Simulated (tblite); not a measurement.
A structure optimised at GFN2-xTB (Å):
```
C 
O   1  1.4104
C   2  1.3359  1  117.24
C   3  1.3678  2  125.17  1   179.19
C   4  1.4083  3  112.40  2  -179.71
C   5  1.3583  4  113.16  3    -0.09
S   6  1.7707  5  128.00  4   179.78
C   7  1.8143  6  103.19  5  -114.80
O   7  1.4351  6  107.52  5     0.41
O   7  1.4355  6  109.04  5   130.21
S   6  1.7260  5  112.33  4    -0.16
H   1  1.0944  2  110.91  3   -60.21
H   1  1.0944  2  110.99  3    60.97
H   1  1.0879  2  106.14  3  -179.54
H   4  1.0731  3  122.85  2     0.44
H   5  1.0742  4  124.85  3  -179.88
H   8  1.0821  7  108.03  6    56.77
H   8  1.0827  7  107.62  6   176.27
H   8  1.0825  7  108.09  6   -64.29
```
Z-matrix in Å and degrees, rows numbered from 1.

Charge 0, singlet.

Task: Read off the bonds between heavy atoms and their formal orders.

Result: C1–O2 (single); O2–C3 (single); C3–C4 (aromatic); C4–C5 (aromatic); C5–C6 (aromatic); C6–S7 (single); S7–C8 (single); S7–O9 (double); S7–O10 (double); C6–S11 (aromatic); C3–S11 (aromatic). Hydrogens: H12, H13, H14 on C1; H15 on C4; H16 on C5; H17, H18, H19 on C8. The orders are those of one drawing; other resonance forms can be drawn.

Task: Which species is it?

Result: `COc1ccc(S(C)(=O)=O)s1`, C6H8O3S2. Among its features: aromatic ring with sulfur, ether and sulfone.

Task: What is the point group of this geometry?

Result: C1 (no symmetry element, even within 0.4 Å).

Task: Which rings does it hold (smallest set)?

Result: C3–C4–C5–C6–S11 (5 members, 0.00 Å rms from planarity).

Task: Describe the place of each heavy atom.

Result: C1: methoxy carbon; O2: aryl ether oxygen; C3: aromatic carbon bearing oxygen; C4: aromatic CH carbon; C5: aromatic CH carbon; C6: substituted aromatic carbon; S7: sulfonyl sulfur; C8: S-methyl carbon; O9/O10: sulfonyl oxygen; S11: thiophene-type sulfur.

Task: What is the arrangement about C4?

Result: It has 3 neighbours (C3, C5, H15) and is planar (angles 124.7°, 122.9° and 112.4°, sum 360.0°, 0.00 Å off the plane of its three neighbours).

Task: What is the arrangement about C6?

Result: It has 3 neighbours (C5, S7, S11) and is planar (angles 128.0°, 119.7° and 112.3°, sum 360.0°, 0.00 Å off the plane of its three neighbours).

These are computed values.

Time and hardware: the GFN2-xTB geometry optimisation behind this (19 atoms in its input) took 3.1 s of wall time on one thread of Intel Xeon at 2.5 GHz, with a peak memory of 0.18 GiB. The host was shared with other jobs.
